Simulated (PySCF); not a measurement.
**Shifts of the heteroatoms**

Molfile (atoms numbered from 1):
```
C7H11NOSi
     RDKit          3D

 21 21  0  0  0  0  0  0  0  0999 V2000
    2.3661    2.0678   -0.2741 C   0  0  0  0  0  0  0  0  0  0  0  0
    2.6913    0.7790   -0.2575 C   0  0  0  0  0  0  0  0  0  0  0  0
    1.7631   -0.2811    0.0316 C   0  0  0  0  0  0  0  0  0  0  0  0
    1.9063   -1.6436    0.0631 C   0  0  0  0  0  0  0  0  0  0  0  0
    0.7100   -2.2112    0.3844 N   0  0  0  0  0  0  0  0  0  0  0  0
   -0.1082   -1.2170    0.5402 C   0  0  0  0  0  0  0  0  0  0  0  0
   -1.5508   -1.2746    0.8686 C   0  0  0  0  0  0  0  0  0  0  0  0
   -2.3885   -0.6512   -0.2516 C   0  0  0  0  0  0  0  0  0  0  0  0
   -1.9372    1.1616   -0.6424 Si  0  0  0  0  0  4  0  0  0  0  0  0
    0.4634   -0.0181    0.3453 O   0  0  0  0  0  0  0  0  0  0  0  0
    3.0929    2.8289   -0.4962 H   0  0  0  0  0  0  0  0  0  0  0  0
    1.3610    2.3955   -0.0674 H   0  0  0  0  0  0  0  0  0  0  0  0
    3.6977    0.4468   -0.4701 H   0  0  0  0  0  0  0  0  0  0  0  0
    2.7740   -2.2415   -0.1231 H   0  0  0  0  0  0  0  0  0  0  0  0
   -1.7232   -0.7235    1.7972 H   0  0  0  0  0  0  0  0  0  0  0  0
   -1.8176   -2.3208    1.0278 H   0  0  0  0  0  0  0  0  0  0  0  0
   -3.4385   -0.7128    0.0381 H   0  0  0  0  0  0  0  0  0  0  0  0
   -2.2796   -1.2596   -1.1509 H   0  0  0  0  0  0  0  0  0  0  0  0
   -1.6046    1.8697    0.5934 H   0  0  0  0  0  0  0  0  0  0  0  0
   -0.8537    1.2512   -1.6197 H   0  0  0  0  0  0  0  0  0  0  0  0
   -3.1328    1.7713   -1.2336 H   0  0  0  0  0  0  0  0  0  0  0  0
  1  2  2  0
  2  3  1  0
  3  4  2  0
  4  5  1  0
  5  6  2  0
  6  7  1  0
  7  8  1  0
  8  9  1  0
  6 10  1  0
 10  3  1  0
  1 11  1  0
  1 12  1  0
  2 13  1  0
  4 14  1  0
  7 15  1  0
  7 16  1  0
  8 17  1  0
  8 18  1  0
  9 19  1  0
  9 20  1  0
  9 21  1  0
M  END
```

How the numbers were obtained: structure optimised with GFN2-xTB, shielding tensors at PBE0/pcSseg-1 (GIAO), in PySCF (a single conformation, relativity neglected, gas phase, one averaged value for each set of equivalent atoms).

Question: What are the 29Si shifts?

Answer: 
| atoms | environment | σ (ppm) | δ (ppm) |
| --- | --- | --- | --- |
| Si9 | silicon bonded to C, 3 H | 417.2 | -62.9 |

Shieldings were converted by a linear fit to measured shifts: 29Si: δ = 279.94 − 0.822σ (rms 8.9 ppm, 72 shifts, 25.8 ppm with the 6 outliers that the fit left out vs TMS, solution or neat liquid). A few per cent of atoms miss by over 2 rms, more outside the fitted compound classes.

On a 600 MHz spectrometer 29Si resonates near 119.2 MHz, so 1 ppm is 119.2 Hz.

Question: What are the 15N shifts?

Answer: 
```tsv
atoms	environment	σ (ppm)	δ (ppm)
N5	pyridine-type nitrogen of an azole	-29.7	-120.7
```

Shieldings were converted by a linear fit to measured shifts: 15N (scatter 6.3 ppm rms vs CH3NO2, solution or neat liquid). A few per cent of atoms miss by over 2 rms, more outside the fitted compound classes.

On a 500 MHz spectrometer 15N resonates near 50.7 MHz, so 1 ppm is 50.7 Hz.

Question: What are the 17O shifts?

Answer: 
| atoms | environment | σ (ppm) | δ (ppm) |
| --- | --- | --- | --- |
| O10 | aromatic ring oxygen | 27.3 | 241.9 |

Shieldings were converted by a linear fit to measured shifts: 17O (scatter 10.7 ppm rms, 12.2 ppm with the 3 outliers that the fit left out vs liquid water, solution or neat liquid). Occasional misses reach two or three times the rms, and more in compound classes unlike the fitted ones.

On a 300 MHz spectrometer 17O resonates near 40.7 MHz, so 1 ppm is 40.7 Hz.

Timing: the PBE0/pcSseg-1 NMR shielding run behind this (21 atoms in its input) took 40 s on one thread of Arm Neoverse V2, with a peak memory of 1 GiB. The host was shared with other jobs.
